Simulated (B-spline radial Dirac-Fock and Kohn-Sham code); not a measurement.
## Binding energies of Lr²¹⁺

System: the Lr²¹⁺ ion, 1s2 2s2 2p6 3s2 3p6 3d10 4s2 4p6 4d10 4f14 5s2 5p6 5d10 5f2 6s2; nuclear rms radius 5.9465 fm (A = 266).

Model: multi-electron Dirac-Fock with separately optimised hole states, Breit and Lamb-shift corrections added in first order. Program: an atomic code on a B-spline grid. Correlation energy is missing from these numbers. Energies are counted from the vacuum level.

All terms are in eV, carry their sign (relaxation lowers the binding energy) and add up to the binding energy; ⟨r⟩ is the mean radius of the orbital in the initial state.

```
subshell  −ε (Koopmans)  relaxation    Gaunt  retardation      QED  binding energy  ⟨r⟩ (bohr)
      1s       154687.9     -106.98  -796.42        77.63  -385.73        153476.4       0.011
      2s        30837.9      -59.73  -103.87         8.54   -68.99         30613.8       0.047
   2p1/2        29858.2      -66.65  -172.87        14.56    -9.80         29623.4       0.037
   2p3/2        23023.0      -57.69  -101.85        25.97    -9.88         22879.6       0.049
      3s         8525.1      -30.45   -21.90         1.93   -16.05          8458.6       0.123
   3p1/2         8073.5      -32.41   -35.67         2.36    -2.76          8005.0       0.115
   3p3/2         6438.6      -27.64   -20.51         5.50    -2.79          6393.2       0.136
   3d3/2         5746.4      -31.75   -15.70         1.62     1.02          5701.6       0.117
   3d5/2         5442.1      -30.28   -11.18         1.76     0.31          5402.7       0.123
      4s         2720.3      -11.19    -5.58         0.51    -4.44          2699.6       0.265
   4p1/2         2507.6      -11.52    -9.07         0.58    -0.65          2486.9       0.262
   4p3/2         2050.8       -9.27    -4.75         1.42    -0.69               ?       0.300
   4d3/2         1719.3       -9.79    -3.02         0.27     0.33          1707.1       0.293
   4d5/2         1639.1       -9.17    -1.89         0.33     0.15          1628.5       0.304
   4f5/2         1202.5      -10.44    -0.39        -0.08     0.34          1191.9       0.285
   4f7/2         1180.0      -10.11     0.14        -0.07     0.26          1170.3       0.290
      5s         1015.8       -2.52    -1.55         0.14    -1.25          1010.6       0.529
   5p1/2          921.5       -2.47    -2.42         0.15    -0.15           916.6       0.542
   5p3/2          793.5       -1.80    -1.23         0.40    -0.17           790.7       0.610
   5d3/2          649.4       -1.65    -0.65         0.06     0.11           647.3       0.643
   5d5/2          628.9       -1.48    -0.38         0.08     0.06           627.2       0.663
      5f          464.8       -1.06     0.08        -0.01     0.08           463.9       0.742
      6s          478.4       -0.40    -0.53         0.05    -0.43           477.1       0.970
```

**Question.** Which binding energy belongs in the row of 4p3/2?

**Answer.** 2037.5 eV, the sum of the terms in that row (to rounding).

For the deepest level, K (1s), the Breit terms make up -0.468 % of the binding energy, QED -0.251 % and orbital relaxation -0.070 %.

Spin-orbit splittings: 2p 6743.9 eV, 3p 1611.8 eV, 3d 298.8 eV, 4p 449.4 eV, 4d 78.55 eV, 4f 21.64 eV, 5p 125.9 eV, 5d 20.09 eV.

Going to the tabulated ground configuration of the next ion removes an electron from O6,7 (5f), computed at 463.9 eV. NIST lists 487 ± 25 eV as the ionisation energy of this species (theoretical), +23.14 eV from the computed value, within the stated uncertainty.
